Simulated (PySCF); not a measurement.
Match the calculated data to a structure.

All candidates are C5H7F3O.

| technique | computed result |
| --- | --- |
| Dipole | 2.11 D [B3LYP/def2-SVPD] |
| UV, strongest line | among the 8 lowest singlet transitions: S7 at 8.89 eV (139 nm, f = 0.020) [TDDFT B3LYP/def2-SVPD] |
| UV, first state | lowest singlet excitation: 7.72 eV (161 nm, f = 0.005) [TDDFT B3LYP/def2-SVPD] |
| Polarisability | 63.5 au [B3LYP/def2-SVPD] |
| Triplet | lowest triplet excitation (Tamm–Dancoff): 7.62 eV [TDA B3LYP/def2-SVPD] |
| Rotational structure | rotational constants A, B, C: 3.511, 0.951, 0.934 GHz [GFN2-xTB] |

Gas-phase values; electronic properties from PySCF, density fitting. Levels stand in brackets. One conformer (not necessarily the lowest) at the GFN2-xTB geometry, without solvent, vibrations or thermal averaging.

Task: Which candidate is it?
A. `C=C[C@](C)(F)OC(F)F`
B. `FC[C@@H]1CO[C@H]1C(F)F`
C. `CO[C@H](C)C(F)=C(F)F`
D. `C=C[C@H](CO)C(F)(F)F`
E. `FC(F)[C@@H]1CO[C@@H](F)C1`

Result: E. It is `FC(F)[C@@H]1CO[C@@H](F)C1`. Numbering: `[F:1][CH:2]([F:3])[C@@H:4]1[CH2:5][O:6][C@@H:7]([F:8])[CH2:9]1`. Its formula, C5H7F3O, gives 1 degree of unsaturation: 1 ring and 0 π bonds in the structure found. The optimised geometry has point group C1 and is an asymmetric top.

The others, at the same levels:
- `CO[C@H](C)C(F)=C(F)F` fails: its computed lowest singlet excitation is 6.44 eV (192 nm, f = 0.011) (against 7.72 eV), lowest triplet excitation (Tamm–Dancoff) is 4.54 eV (against 7.62 eV) and strongest line among the 8 lowest singlet transitions is S5 at 7.43 eV (167 nm, f = 0.221) (against S7 at 8.89 eV).
- `C=C[C@](C)(F)OC(F)F` fails: its computed lowest singlet excitation is 7.12 eV (174 nm, f = 0.052) (against 7.72 eV), lowest triplet excitation (Tamm–Dancoff) is 4.39 eV (against 7.62 eV) and strongest line among the 8 lowest singlet transitions is S2 at 7.27 eV (171 nm, f = 0.207) (against S7 at 8.89 eV).
- `FC[C@@H]1CO[C@H]1C(F)F` fails: its computed lowest singlet excitation is 6.87 eV (181 nm, f = 0.002) (against 7.72 eV), lowest triplet excitation (Tamm–Dancoff) is 6.53 eV (against 7.62 eV) and strongest line among the 8 lowest singlet transitions is S8 at 8.39 eV (148 nm, f = 0.015) (against S7 at 8.89 eV).
- `C=C[C@H](CO)C(F)(F)F` fails: its computed lowest singlet excitation is 6.79 eV (183 nm, f = 0.040) (against 7.72 eV), lowest triplet excitation (Tamm–Dancoff) is 4.54 eV (against 7.62 eV) and strongest line among the 8 lowest singlet transitions is S4 at 7.52 eV (165 nm, f = 0.313) (against S7 at 8.89 eV).

Each candidate is one conformer, not necessarily the lowest. The conformers computed, where there is a choice (atom-mapped SMILES and torsion angles):
- `[CH3:1][O:2][C@H:3]([CH3:4])[C:5]([F:6])=[C:7]([F:8])[F:9]`: C1–O2–C3–C4 -167°, O2–C3–C5–F6 75°
- `[CH2:1]=[CH:2][C@:3]([CH3:4])([F:5])[O:6][CH:7]([F:8])[F:9]`: C1–C2–C3–C4 -78°, C2–C3–O6–C7 60°, C3–O6–C7–F8 -97°
- `[F:1][CH2:2][C@@H:3]1[CH2:4][O:5][C@H:6]1[CH:7]([F:8])[F:9]`: F1–C2–C3–C4 47°, O5–C6–C7–F8 -170°
- `[CH2:1]=[CH:2][C@H:3]([CH2:4][OH:5])[C:6]([F:7])([F:8])[F:9]`: C1–C2–C3–C4 -119°, C2–C3–C4–O5 60°, C2–C3–C6–F7 62°, H–O5–C4–C3 62°

The conformers of `FC(F)[C@@H]1CO[C@@H](F)C1` aren't listed.

Time and hardware: 5 timed runs behind this (TDDFT B3LYP/def2-SVPD; inputs of 16 atoms) took 96 s to 1.8 min of wall time each (median 1.7 min), on one thread of Arm Neoverse N1 (where recorded). Some hosts were shared, so the times are rough.
